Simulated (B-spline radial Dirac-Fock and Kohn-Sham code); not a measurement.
# Core-level shifts of radon with charge state

The computed values come from a radial atomic solver: Dirac-Fock energy differences between relaxed states, corrected for Breit and QED terms. Each ion is free and in its tabulated ground configuration. Correlation energy is missing from these numbers.

Reference: Rn²⁹⁺, [Kr] 4d10 4f11, with 3s 5382.0 eV, 3d3/2 3916.6 eV, 3d5/2 3787.8 eV, 4d3/2 1403.9 eV, 4f 1070.2 eV, Kα1 (K-L3) 83793.2 eV, Kβ1 (K-M3) 94889.8 eV, Lα1 (L3-M5) 11743.1 eV. Shifts from it, in eV (a dash: the subshell is empty, belongs to an open shell averaged over j, or its hole state is left out as unreliable):

```
  ion   configuration      3s   3d3/2   3d5/2   4d3/2      4f     Kα1     Kβ1    Lα1
Rn³⁰⁺  [Kr] 4d10 4f10   +67.9   +67.7   +67.6   +56.1   +58.2   -1.44   -1.56  -0.25
Rn³¹⁺   [Kr] 4d10 4f9  +137.2  +136.8  +136.7  +113.2  +117.6   -2.94   -3.06  -0.41
Rn³²⁺   [Kr] 4d10 4f8  +208.0  +207.3  +207.2  +171.2  +178.0   -4.50   -4.50  -0.48
Rn³³⁺   [Kr] 4d10 4f7  +280.1  +279.3  +279.1  +230.1  +239.5   -6.10   -5.85  -0.46
Rn³⁴⁺   [Kr] 4d10 4f6  +353.7  +352.7  +352.4  +289.8  +302.1   -7.76   -7.12  -0.33
Rn³⁵⁺   [Kr] 4d10 4f5  +428.6  +427.5  +427.1  +350.5  +365.7   -9.47   -8.30  -0.10
Rn³⁶⁺   [Kr] 4d10 4f4  +504.9  +503.6  +503.1  +412.0  +430.4  -11.24   -9.38  +0.25
Rn³⁷⁺   [Kr] 4d10 4f3  +582.6  +581.2  +580.6  +474.4  +496.2  -13.05  -10.34  +0.72
Rn³⁸⁺   [Kr] 4d10 4f2  +661.6  +660.1  +659.4  +537.7  +563.0  -14.92  -11.19  +1.32
```

Over this range M1 (3s) moves by +661.6 eV and Kα1 by -14.9 eV: a line is a difference of two levels that shift in the same direction.
